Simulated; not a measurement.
Coupled-cluster diagnostics for NbC8⁺.

Geometry of the singlet (PBE-D4/def2-SVP):

```xyz
9

Nb    1.709   -1.692    1.673
C    -1.746    0.035   -0.183
C     1.490    0.591   -0.404
C    -1.993    1.016   -1.090
C     1.988   -0.318    0.459
C    -0.130   -1.312    1.171
C    -0.709    1.261   -1.196
C     0.619    1.243   -1.067
C    -1.228   -0.824    0.636
```

In the def2 sets Nb takes a core potential; there is no spin–orbit coupling. Correlated methods freeze 8 core orbitals; core or outer-core shells of Nb are correlated, in sets that lack core-valence functions. No other spin state of charge 1 was run. The structure comes from a short search, and lower isomers may exist.

(1) Estimate the CCSD(T) correlation energy, the shares of MP2 and (T), T1 and the reference's ⟨S²⟩ for: charge 1, singlet, own geometry in def2-SVP; and the rough time on 4 threads of Intel Xeon on a shared host.

Answers

(1) 
| state | basis | correlation (eV) | MP2 share (%) | (T) share (%) | T1 | ⟨S²⟩ (pure) | wall time | remarks |
| --- | --- | --- | --- | --- | --- | --- | --- | --- |
| charge 1, singlet, own geometry | def2-SVP | -38.497 | 93.4 | 7.8 | 0.067 | 0.00 (0.00) | 46 s | large T1 (0.067), restricted SCF unstable |
Customary marks for T1 are 0.02 (closed shells), 0.045 (open shells) and about 0.05 (3d metals). T1 exceeds 0.02 in 1 of 1 rows and 0.045 in 1; the higher it lies, the less the single-reference result can be trusted.
